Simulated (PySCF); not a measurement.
A PySCF script (with the pyscf-properties extension) for the NMR shieldings of `C#Cc1coc(B(C)Br)c1`, C7H6BBrO, on a GFN2-xTB geometry:

```python
import basis_set_exchange as bse
import numpy as np
from pyscf import gto, dft
from pyscf.prop import nmr

atoms = """
C     4.212622   -0.603830   -0.476106
C     3.073901   -0.421381   -0.145182
C     1.725618   -0.215896    0.201661
C     1.203626    0.007571    1.455750
O    -0.115489    0.154129    1.405479
C    -0.508953    0.031432    0.100618
B    -1.983691    0.157002   -0.284544
C    -3.114617    0.458276    0.768260
Br   -2.423243   -0.021260   -2.109394
C     0.614020   -0.199823   -0.672250
H     5.211279   -0.758070   -0.756248
H     1.682665    0.078777    2.413286
H    -3.357502    1.523647    0.752423
H    -2.822487    0.221246    1.788888
H    -4.045923   -0.063546    0.548269
H     0.640576   -0.339328   -1.734837
"""
names = dict.fromkeys(["C", "O", "B", "Br", "H"], "pcSseg-1")
basis = {el: gto.basis.parse(bse.get_basis(n, elements=[el], fmt="nwchem")) for el, n in names.items()}
mol = gto.M(atom=atoms, basis=basis, charge=0, verbose=0)
mf = dft.RKS(mol, xc="PBE0")
mf.grids.level = 2
mf.grids.alignment = dft.numint.BLKSIZE   # the property module wants whole blocks of grid points
mf.conv_tol = 1e-9
mf.kernel()

calc = nmr.RKS(mf)   # GIAO
C = mf.mo_coeff
Co = C[:, mf.mo_occ > 0]
resp = mf.gen_response(singlet=True, hermi=2)
def vind(x):   # induced exchange potential for any number of trial vectors
    d = np.einsum("pi,xij,qj->xpq", C, 2 * x.reshape(-1, C.shape[1], Co.shape[1]), Co, optimize=True)
    return np.einsum("xpq,pi,qj->xij", resp(d - d.transpose(0, 2, 1)), C, Co, optimize=True).ravel()
mo1, _ = nmr.rhf.solve_mo1(calc, with_cphf=vind)
sigma = calc.kernel(mo1)
for i, s in enumerate(sigma):   # ppm
    print("%2d %-2s %9.2f" % (i, mol.atom_pure_symbol(i), np.trace(s) / 3))
```

Q: Give the expected output.

A: 
```
 0 C      95.69
 1 C     108.31
 2 C      70.49
 3 C      25.01
 4 O      15.67
 5 C      17.68
 6 B      38.45
 7 C     174.38
 8 Br   2262.32
 9 C      42.80
10 H      28.83
11 H      23.67
12 H      30.65
13 H      29.79
14 H      30.47
15 H      23.52
```

These numbers come from an equivalent density-fitted implementation of the same equations, which agrees with the script to about 0.01 ppm for H and up to a few tenths of a ppm for heavy atoms, so last digits may differ.

Relativistic effects, spin–orbit coupling among them, are left out; they matter for Br and for the light atoms bonded to it.

Size and cost of the density-fitted run: 224 basis functions, 50 s wall time on 1 thread of an Arm Neoverse V1, shared host; peak memory 0.94 GiB.
